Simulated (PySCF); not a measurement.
N (SMILES [N+]), charge +1, triplet; PySCF with PBE0/def2-SVP.

This input is right and runs as meant.

Here is a job for PySCF.
```python
from pyscf import gto, scf, dft

mol = gto.Mole()
mol.atom = '''
    N     0.00000000    0.00000000    0.00000000
'''
mol.basis = 'def2-svp'
mol.charge = 1
mol.spin = 2
mol.verbose = 3
mol.build()

mf = dft.UKS(mol)
mf.xc = 'pbe0'
mf.kernel()
```

It converges to -53.93711 Eh.

Edit:
```diff
 mf = dft.UKS(mol)
-mf.xc = 'pbe0'
+mf.xc = '25*HF + 0.75*PBE, PBE'
 mf.kernel()
```

### Question
What happens when this is run?

### Answer
Exact exchange was typed in per cent. The run ends without an error, but with the wrong result: -223.52411 Eh against -53.93711 Eh for the correct input (-169.59 Eh). Signs: functional in use 25*HF + 0.75*PBE, PBE in place of pbe0; <S^2> 2.11 in place of 2.00.

Edit:
```diff
 mf = dft.UKS(mol)
-mf.xc = 'pbe0'
+mf.xc = '0.25*HF + 0.75*PBE + PBE'
 mf.kernel()
```

### Question
What happens when this is run?

### Answer
The text has no comma between exchange and correlation. The run ends without an error, but with the wrong result: -60.35354 Eh against -53.93711 Eh for the correct input (-6.42 Eh). Signs: functional in use 0.25*HF + 0.75*PBE + PBE in place of pbe0; <S^2> 2.01 in place of 2.00.
